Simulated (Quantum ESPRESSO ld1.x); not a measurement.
The radium ion Ra3+, configuration [Hg] 6p5. All-electron calculation, scalar-relativistic Kohn-Sham, Slater X-alpha with alpha = 1, spin-unpolarised, spherical densities, point nucleus. Program: ld1.x of Quantum ESPRESSO 7.5.

X-ray form factor f0, the Fourier transform of the density (f0(0) = 85):

sin(theta)/lambda (1/angstrom),f0 (electrons)
0.05,84.129
0.1,81.702
0.15,78.194
0.2,74.163
0.25,70.063
0.3,66.164
0.4,59.265
0.5,53.389
0.6,48.264
0.8,39.916
1,33.615
1.25,27.500
1.5,22.707
2,16.621

The calculation behind this needed 0.81 s of wall time on one thread (processor not recorded).
